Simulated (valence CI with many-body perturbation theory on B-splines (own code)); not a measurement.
Values are calculated unless marked as measured or tabulated.
## U9+: input, log and results

Level of theory: relativistic CI+MBPT: five valence electrons over a frozen Dirac-Fock core [Xe] 4f14 5d10, a basis of 7 s, 7 p, 7 d, 7 f, 4 g, 2 h functions for each j, with the one-electron correlation potential Σ1 (screened to all orders), the two-electron term Σ2, the three-electron term Σ3, Breit, model QED; selected single and double excitations, second order for the rest, scaled by the run's own slope (own B-spline code, finite nucleus).

Command, and the settings that its task file holds:

```sh
python run_cv.py task.json out
```

```
atom U  Z=92  mass_number=238  rms_radius_fm=5.8571
core [Xe] 4f14 5d10
valence 6s2 6p3
avg = 1
basis = M
beyond = 1
breit = 1
cap = 32000
capref = 2200
cscale = 1
de = 0.0
dress = 0
eps = 2e-08
extrap = 1
h = 0.27
hh = 1
l2 = 3
lcore = 6
maxit = 60
n2 = 5
natural = 1
nlev = 190
nno = [4, 4, 4, 5, 3, 2]
nroot = 40
nsp = [3, 3, 3, 2, 1, 0]
pt2 = 1
qed = 1
rpa = 1
s1 = 1
s2 = 1
s3 = 1
screen = 1
tol = 2e-05
whole = 1
```

Roughly how long does this run take on one core of Intel(R) Xeon(R) Processor @ 2.30GHz, and how much memory?

28 min on 1 thread of Intel(R) Xeon(R) Processor @ 2.30GHz, with other jobs on the host, peak memory 1.3 GiB.

Log. The first blocks belong to the next ion, which gives the ionisation energy. Fields: 2J, parity (1 odd), roots, reference size, generating configurations, candidates as configurations/state functions, variational space P, stored matrix elements, Davidson steps; e2 is the range of second-order energies in hartree. The first line gives the box (bohr), its intervals, the orbitals and the steps of their self-consistent field. Window is the range of levels sought, series limit the energy at which the first omitted orbital would enter, core excitation an estimate of the first excitation out of the core, left out the lowest levels not solved, and shifts from estimates the range by which levels moved from their first estimate, all in cm⁻¹.

```
rmax 12.5 intervals 62 orbitals 61 references ['6s2 6p3', '5f 6s2 6p2', '5f2 6s2 6p', '6s 6p4', '6s2 6p2 6d'] scf 7 t 2.2
2J=0 par=0 roots 2 ref 14 generators 10 cand 12563/21860 P 1990/2941 nnz 8.7e+05 it 5
2J=0 par=0 roots 2 ref 14 generators 30 cand 26392/51844 P 4051/6439 nnz 2.3e+06 it 6
   second order: generators 60 cand 44147/98493 e2 -0.00008 -0.00005
reference levels 1878, estimated 720, window 410841 1/cm; series limit 703129, core excitation 696763
2J=3 par=1 roots 25 ref 144 generators 59 cand 58606/976446 P 1468/6383 nnz 4.2e+06 it 10
2J=3 par=1 roots 25 ref 144 generators 183 cand 155179/3594294 P 5018/32000 nnz 6e+07 it 11
   second order: generators 262 cand 209193/5070622 e2 -0.00588 -0.00271
2J=5 par=1 roots 26 ref 167 generators 52 cand 54356/1251557 P 1218/6399 nnz 4.6e+06 it 9
2J=5 par=1 roots 26 ref 167 generators 171 cand 146667/4379772 P 4246/31990 nnz 6.9e+07 it 9
   second order: generators 238 cand 191482/6371931 e2 -0.00803 -0.00389
2J=7 par=1 roots 25 ref 158 generators 48 cand 50545/1342462 P 1111/6393 nnz 5e+06 it 10
2J=7 par=1 roots 25 ref 158 generators 163 cand 142430/5115056 P 3896/31994 nnz 7.4e+07 it 10
   second order: generators 227 cand 185964/7421800 e2 -0.00843 -0.00420
2J=1 par=1 roots 14 ref 82 generators 55 cand 64930/560851 P 2112/6395 nnz 3.4e+06 it 7
2J=1 par=1 roots 14 ref 82 generators 175 cand 167689/1916267 P 6869/31998 nnz 4.9e+07 it 8
   second order: generators 244 cand 222868/2719831 e2 -0.00358 -0.00140
2J=9 par=1 roots 23 ref 123 generators 50 cand 51255/1590077 P 1078/6390 nnz 5.3e+06 it 10
2J=9 par=1 roots 23 ref 123 generators 157 cand 128108/4786567 P 3836/31994 nnz 7.7e+07 it 12
   second order: generators 222 cand 177792/7004274 e2 -0.00736 -0.00510
2J=11 par=1 roots 16 ref 79 generators 30 cand 40116/1011978 P 1127/6389 nnz 5.4e+06 it 9
2J=11 par=1 roots 16 ref 79 generators 118 cand 104322/3664488 P 3681/31999 nnz 8.2e+07 it 10
   second order: generators 268 cand 233530/9551886 e2 -0.00581 -0.00468
2J=13 par=1 roots 9 ref 39 generators 26 cand 41300/901155 P 1243/6397 nnz 5e+06 it 8
2J=13 par=1 roots 9 ref 39 generators 86 cand 112020/3325304 P 3790/31961 nnz 8.2e+07 it 10
   second order: generators 202 cand 214916/7484495 e2 -0.00551 -0.00316
2J=3 par=0 roots 23 ref 158 generators 49 cand 56024/894190 P 1720/8047 nnz 6.3e+06 it 11
2J=3 par=0 roots 23 ref 158 generators 149 cand 147757/2630592 P 5665/32000 nnz 5.6e+07 it 24
   second order: generators 211 cand 193483/3650094 e2 -0.00682 -0.00234
2J=5 par=0 roots 27 ref 195 generators 56 cand 69150/1496916 P 1488/8110 nnz 7e+06 it 10
...
2J=15 par=1 roots 5 ref 16 generators 60 cand 73224/2002371 P 3673/31985 nnz 9.2e+07 it 8
   second order: generators 141 cand 155501/4781249 e2 -0.00244 -0.00185
2J=13 par=0 roots 4 ref 77 generators 17 cand 34523/713328 P 1344/6399 nnz 4.3e+06 it 12
2J=13 par=0 roots 4 ref 77 generators 56 cand 85990/2165232 P 4587/31983 nnz 6.7e+07 it 10
   second order: generators 122 cand 149952/3953147 e2 -0.00323 -0.00210
2J=17 par=1 roots 1 ref 3 generators 3 cand 8335/124629 P 937/6391 nnz 7.1e+06 it 5
2J=17 par=1 roots 1 ref 3 generators 19 cand 45066/1109805 P 2815/31175 nnz 1.1e+08 it 6
   second order: generators 49 cand 98868/2796626 e2 -0.00061 -0.00061
left out: unestimated 523768, estimated 432984, shifts from estimates -389 to 618
operators 15.6
```

The Davidson iterations converged.

No measured levels were compared; by estimate levels hold to about 250 cm⁻¹ or 0.2 % of their energy and the worst to 1 %, as in measured heavy ions of charge 2 to 7; those with d or f electrons hold less well. Among the levels kept, up to 1800 cm⁻¹ of a level comes from second order outside the variational space, and about a tenth of that is noise between levels of different J, which matters for small intervals.

```yaml
Valence_energy: -33.32042 hartree
Ionisation_energy: "130.98 eV (NIST: 128.9 ± 2.2 eV (theoretical))"
Reference_configurations_for_the_orbitals: 6s2 6p3, 5f 6s2 6p2, 5f2 6s2 6p, 6s 6p4, 6s2 6p2 6d
Radial_orbitals: 61
Box_radius: 12.46 bohr
Largest_variational_space: 32000
Lowest_levels: (6s^2 6p1/2^2 6p3/2) J=3/2 0.0, (5f5/2 6s^2 6p1/2^2) J=5/2 59314, (5f7/2 6s^2 6p1/2^2) J=7/2 72038, (6s^2 6p1/2 6p3/2^2) J=3/2 91422, (6s^2 6p1/2 6p3/2^2) J=5/2 101290, (6s^2 6p1/2 6p3/2^2) J=1/2 115110, (5f5/2 6s^2 6p1/2 6p3/2) J=7/2 148440, (5f5/2 6s^2 6p1/2 6p3/2) J=5/2 [a] 150550, (5f5/2 6s^2 6p1/2 6p3/2) J=3/2 [a] 155040, (5f5/2 6s^2 6p1/2 6p3/2) J=9/2 157850, (5f7/2 6s^2 6p1/2 6p3/2) J=7/2 [a] 158470, (5f7/2 6s^2 6p1/2 6p3/2) J=9/2 [a] 161720, (5f7/2 6s^2 6p1/2 6p3/2) J=5/2 [a] 163110, (5f5/2 6s^2 6p1/2 6p3/2) J=5/2 [b] 164520 cm⁻¹
```

Levels are named by their leading jj configuration (3d3/2^4 stands for four electrons in 3d with j = 3/2), which in mixed levels can hold well under half, so a name can repeat and another be missing. Letters in brackets count levels of one name in rising energy.
